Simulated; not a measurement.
All-electron atom: Eu I in [Xe] 4f7 6s2.

Method: scalar-relativistic Kohn-Sham, B86b exchange with PBE correlation, spin-polarised, spherical densities, finite nucleus; open shells are filled with parallel spins first (spin-orbit coupling, left out, can overturn this in heavy ions); Fermi nuclear charge, rms radius 5.1115 fm; computed with a radial shooting solver on a logarithmic mesh with Libxc functionals.

Energy parts (eV):
total: -295096.00
kinetic: 316104.03
electron-nucleus: -719269.88
Hartree: 114691.63
exchange-correlation: -6621.79

Orbitals (lengths in bohr, moments of r in powers of bohr; r(max) is where P^2 peaks):
orbital  occ.  eigenvalue (eV)      <r>   r(max)      <r^4>      <r^2>
1s up       1        -48366.27  0.02232  0.01420  1.225e-06  0.0006792
1s down     1        -48366.27  0.02232  0.01420  1.225e-06  0.0006792
2s up       1        -7941.438  0.09511  0.08055  0.0001961    0.01068
2s down     1        -7941.405  0.09511  0.08055  0.0001960    0.01068
2p up       3        -7075.847  0.08389  0.06513  0.0001459   0.008590
2p down     3        -7075.825  0.08389  0.06513  0.0001459   0.008590
3s up       1        -1747.536   0.2496   0.2289   0.007652    0.07120
3s down     1        -1745.272   0.2494   0.2288   0.007625    0.07108
3p up       3        -1478.080   0.2481   0.2245   0.008016    0.07135
3p down     3        -1475.827   0.2479   0.2244   0.007981    0.07120
3d up       5        -1117.481   0.2261   0.1839   0.006440    0.06009
3d down     5        -1115.755   0.2258   0.1837   0.006399    0.05992
4s up       1        -348.4065   0.5663   0.5275     0.1905     0.3619
4s down     1        -342.8392   0.5661   0.5273     0.1904     0.3617
4p up       3        -259.7981   0.5996   0.5506     0.2503     0.4090
4p down     3        -254.2425   0.5996   0.5503     0.2506     0.4089
4d up       5        -136.3220   0.6544   0.5735     0.4033     0.4970
4d down     5        -130.7908   0.6551   0.5730     0.4078     0.4985
4f up       7          -4.1058   0.9525   0.5927      5.656      1.247
5s up       1         -45.6877    1.374    1.229      6.726      2.124
5s down     1         -42.5562    1.399    1.244      7.290      2.204
5p up       3         -24.5550    1.617    1.397      14.01      2.979
5p down     3         -22.2382    1.661    1.422      15.86      3.149
5d up       0          -1.8079    3.216    2.104      396.3      13.05
5d down     0          -1.1999    3.721    2.295      764.1      17.76
6s up       1          -3.7428    4.208    3.574      643.6      20.13
6s down     1          -3.4773    4.364    3.716      745.9      21.66
6p up       0          -1.2404    5.918    4.847       2773      40.39
6p down     0          -1.1515    6.162    5.021       3270      43.83

The highest occupied level is 6s down at -3.477 eV. The electron density at the nucleus is 6.059e+05 e/bohr^3 (large components only). For comparison, the ionisation energy in NIST's Atomic Spectra Database is 5.670 eV (measured). In exact Kohn-Sham theory the highest level is minus the ionisation energy, but local and semilocal functionals leave it too shallow, through self-interaction and a potential that decays too fast; potentials with the right tail come closer. Summed over all electrons, <r^2> = 82.63 bohr^2, which gives a Langevin (diamagnetic) susceptibility term of -65.4 x 10^-6 cm^3/mol. The density falls to 0.001 e/bohr^3 at r = 5.26 bohr.

Timing: the calculation behind this took 0.24 s (wall time) on one thread (processor not recorded).
